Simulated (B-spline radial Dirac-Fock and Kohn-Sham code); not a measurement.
## No: input and output of one calculation

ΔSCF core binding energies without Breit or QED terms, calculated with a radial atomic solver. Keys: rel is the Hamiltonian (dirac, or spin-free x2c and nr, where L3 and M5 stand for the whole 2p and 3d shells), method is hf or an exchange,correlation pair (spin-unpolarised, also for the hole states), nuc the nuclear model, radius_factor scales its radius, rmax is the box in bohr, h the logarithmic mesh step, order the B-spline order, points the quadrature points per cell, c_factor scales the speed of light, and damp, ndamp, maxit and tol steer the iteration. The run stops when the commutator error falls below 10·tol·max(1, Z/10), or the numerical noise floor, and the energy has settled to about 1e-8 Ha; the virial ratio is −V/T.

Input (task.json):

```json
{"items": [{"Z": 102, "q": 0, "cfg": [[1, 0, 2], [2, 0, 2], [2, 1, 6], [3, 0, 2], [3, 1, 6], [3, 2, 10], [4, 0, 2], [4, 1, 6], [4, 2, 10], [4, 3, 14], [5, 0, 2], [5, 1, 6], [5, 2, 10], [5, 3, 14], [6, 0, 2], [6, 1, 6], [7, 0, 2]], "A": 259, "rrms": 5.8989, "do": "settings", "holes": ["K", "L3", "M5"],
  "settings": [{"rel": "dirac", "method": "hf", "nuc": "fermi", "radius_factor": 1.0, "rmax": 45.0, "h": 0.3, "order": 4, "points": 10, "c_factor": 1.0, "maxit": 72, "damp": 0.5, "ndamp": 3, "tol": 1e-08}]}]}
```

Command: `python xray2_run.py task.json out`

Ground-state iterations:

```
iter   energy (Ha)        error
   1   -36735.99019661  5.61e+00
   2   -36652.35849683  1.15e+00
   3   -36727.32031327  7.78e-01
   4   -36739.73448031  1.76e-01
   5   -36656.80929772  1.12e+00
   6   -36740.31914450  7.32e-02
   7   -36740.33117715  7.11e-02
   8   -36740.36725263  6.30e-02
   9   -36740.48241288  1.09e-02
  10   -36740.48728701  1.85e-03
  11   -36740.48746367  4.90e-04
  12   -36740.48748002  7.26e-05
  13   -36740.48748051  1.00e-05
  14   -36740.48748052  5.45e-07
```

The ground state converged in 14 iterations, with total energy -36740.48748 Ha, virial ratio 1.76629 and highest orbital energy -5.69 eV. ΔSCF binding energies: K (1s) 150269.5 eV, L3 (2p3/2) 21937.2 eV, M5 (3d5/2) 4757.7 eV.

**Question.** One setting is unsound. Which, and why?

**Answer.** order is too low for an accurate radial basis. With the default settings (Dirac Hartree-Fock): The ground state converged in 14 iterations, with total energy -36740.79901 Ha, virial ratio 1.76629 and highest orbital energy -5.70 eV. ΔSCF binding energies: K (1s) 150269.4 eV, L3 (2p3/2) 21937.0 eV, M5 (3d5/2) 4757.5 eV.
